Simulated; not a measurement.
All-electron atom: At+ in [Xe] 4f14 5d9.5 6s2 6p4 5f0.5 (fractional occupations, a model configuration).

Calculated with a radial shooting solver on a logarithmic mesh with Libxc functionals: non-relativistic Kohn-Sham, PBE, spin-polarised, spherical densities, point nucleus; open shells are filled with parallel spins first (spin-orbit coupling, left out, can overturn this in heavy ions); relativity is left out, which matters for an element this heavy.

Energy parts (hartree):
| part | energy |
|---|---|
| total | -21269.3029 |
| kinetic | 21264.6092 |
| electron-nucleus | -50521.5406 |
| Hartree | 8371.1287 |
| exchange-correlation | -383.5002 |

Orbitals (lengths in bohr, moments of r in powers of bohr):
| orbital | occ. | eigenvalue (hartree) | <r^2> |
|---|---|---|---|
| 1s up | 1 | -3129.971 | 0.0004233 |
| 1s down | 1 | -3129.969 | 0.0004233 |
| 2s up | 1 | -532.6360 | 0.006544 |
| 2s down | 1 | -532.6325 | 0.006544 |
| 2p up | 3 | -513.7125 | 0.004816 |
| 2p down | 3 | -513.7092 | 0.004816 |
| 3s up | 1 | -129.6398 | 0.03999 |
| 3s down | 1 | -129.6376 | 0.03998 |
| 3p up | 3 | -120.5589 | 0.03664 |
| 3p down | 3 | -120.5565 | 0.03664 |
| 3d up | 5 | -103.6066 | 0.02797 |
| 3d down | 5 | -103.6035 | 0.02797 |
| 4s up | 1 | -30.39792 | 0.1859 |
| 4s down | 1 | -30.39422 | 0.1859 |
| 4p up | 3 | -26.34699 | 0.1886 |
| 4p down | 3 | -26.34298 | 0.1886 |
| 4d up | 5 | -18.84326 | 0.1927 |
| 4d down | 5 | -18.83864 | 0.1926 |
| 4f up | 7 | -8.59325 | 0.1981 |
| 4f down | 7 | -8.58808 | 0.1980 |
| 5s up | 1 | -5.98390 | 0.8625 |
| 5s down | 1 | -5.96375 | 0.8618 |
| 5p up | 3 | -4.55056 | 0.9737 |
| 5p down | 3 | -4.52975 | 0.9722 |
| 5d up | 5 | -2.14977 | 1.374 |
| 5d down | 4.5 | -2.12562 | 1.364 |
| 5f up | 0.5 | -0.07797 | 55.77 |
| 6s up | 1 | -0.97594 | 4.965 |
| 6s down | 1 | -0.92079 | 4.963 |
| 6p up | 3 | -0.64071 | 6.678 |
| 6p down | 1 | -0.58480 | 6.811 |
| 6d up | 0 | -0.21850 | 17.31 |
| 6d down | 0 | -0.17789 | 18.65 |
| 7s up | 0 | -0.22391 | 31.14 |

The highest occupied level is 5f up at -2.122 eV. The configuration is held as typed, so some empty levels lie below it. The electron density at the nucleus is 4.42e+05 e/bohr^3. The spin density at the nucleus is -1.1562 e/bohr^3 (1s -0.1239, 2s -0.0523, 3s -0.0355, 4s 0.0718, 5s -0.2280, 6s -0.7883). Summed over all electrons, <r^2> = 92.05 bohr^2, which gives a Langevin (diamagnetic) susceptibility term of -72.9 x 10^-6 cm^3/mol. Virial ratio -V/T = 2.00022. Spin moment in Bohr magnetons: 3.

Cost: the calculation behind this took 0.32 s of wall time on one thread (processor not recorded).
